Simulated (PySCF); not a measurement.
Compound: C6H7NO2.
SMILES with atom numbers: `[N:1]#[C:2][C@@H:3]1[CH2:4][CH2:5][CH2:6][C:7](=[O:8])[O:9]1` (hydrogens: H10 on C3; H11, H12 on C4; H13, H14 on C5; H15, H16 on C6)

The geometry is computed with GFN2-xTB (gas phase).

(1) What internal coordinates does the optimisation give?

Results:

(1) 
```json
{"bond": "N1≡C2", "length (Å)": "1.142"}
{"bond": "C2–C3", "length (Å)": "1.458"}
{"bond": "C3–C4", "length (Å)": "1.530"}
{"bond": "C4–C5", "length (Å)": "1.524"}
{"bond": "C5–C6", "length (Å)": "1.524"}
{"bond": "C6–C7", "length (Å)": "1.516"}
{"bond": "C7=O8", "length (Å)": "1.199"}
{"bond": "C7–O9", "length (Å)": "1.345"}
{"bond": "C3–O9", "length (Å)": "1.424"}
{"bond": "C3–H10", "length (Å)": "1.099"}
{"bond": "C4–H11", "length (Å)": "1.091"}
{"bond": "C4–H12", "length (Å)": "1.092"}
{"bond": "C5–H13", "length (Å)": "1.093"}
{"bond": "C5–H14", "length (Å)": "1.091"}
{"bond": "C6–H15", "length (Å)": "1.091"}
{"bond": "C6–H16", "length (Å)": "1.095"}
```

A selection of angles:
```json
{"angle": "N1–C2–C3", "degrees": "178.7"}
{"angle": "C2–C3–C4", "degrees": "109.5"}
{"angle": "C2–C3–O9", "degrees": "109.6"}
{"angle": "C2–C3–H10", "degrees": "107.7"}
{"angle": "C4–C3–O9", "degrees": "113.6"}
{"angle": "C4–C3–H10", "degrees": "111.3"}
{"angle": "O9–C3–H10", "degrees": "105.0"}
{"angle": "C3–C4–C5", "degrees": "107.9"}
{"angle": "C3–C4–H11", "degrees": "109.1"}
{"angle": "C3–C4–H12", "degrees": "109.3"}
{"angle": "C5–C4–H11", "degrees": "111.4"}
{"angle": "C5–C4–H12", "degrees": "110.3"}
{"angle": "H11–C4–H12", "degrees": "108.8"}
{"angle": "C4–C5–C6", "degrees": "108.7"}
{"angle": "C4–C5–H13", "degrees": "109.4"}
{"angle": "C4–C5–H14", "degrees": "110.6"}
{"angle": "C6–C5–H13", "degrees": "110.3"}
{"angle": "C6–C5–H14", "degrees": "109.9"}
{"angle": "H13–C5–H14", "degrees": "107.9"}
{"angle": "C5–C6–C7", "degrees": "115.0"}
{"angle": "C5–C6–H15", "degrees": "111.7"}
{"angle": "C5–C6–H16", "degrees": "110.0"}
{"angle": "C7–C6–H15", "degrees": "107.4"}
{"angle": "C7–C6–H16", "degrees": "105.4"}
{"angle": "H15–C6–H16", "degrees": "106.9"}
{"angle": "C6–C7–O8", "degrees": "122.3"}
{"angle": "C6–C7–O9", "degrees": "119.6"}
{"angle": "O8–C7–O9", "degrees": "118.0"}
{"angle": "C3–O9–C7", "degrees": "123.3"}
```

Torsions: C2–C3–C4–C5 -69° (synclinal); C3–C4–C5–C6 -61° (synclinal); C4–C5–C6–C7 44° (synclinal); C5–C6–C7–O8 166° (antiperiplanar); C6–C7–O9–C3 10° (synperiplanar); C2–C3–O9–C7 94° (anticlinal).

The 6-membered ring C3–C4–C5–C6–C7–O9 has internal angles of 107.9° to 123.3°; it is puckered, 0.21 Å rms from its mean plane, widest ring torsion 61°. The 3 C–O bonds span 1.199 Å (C7=O8, drawn double) to 1.424 Å (C3–O9, drawn single), a spread of 0.225 Å. The C–C distances run from 1.458 Å (C2–C3, drawn single) to 1.530 Å (C3–C4, drawn single), a spread of 0.072 Å. Of the pairs four or more bonds apart, C2···H13 is among the closest relative to their van der Waals radii: 2.58 Å, 89 % of the sum of Bondi's values.

Point group: C1 (no symmetry element, even within 0.4 Å). Not checked by GFN2-xTB frequencies. The numbers are those of one conformer.

The TDDFT wB97X-D/def2-SVPD run behind this (16 atoms in its input) took 65 s of wall time on one thread of Arm Neoverse V1, with a peak memory of 1 GiB. The host was shared with other jobs.
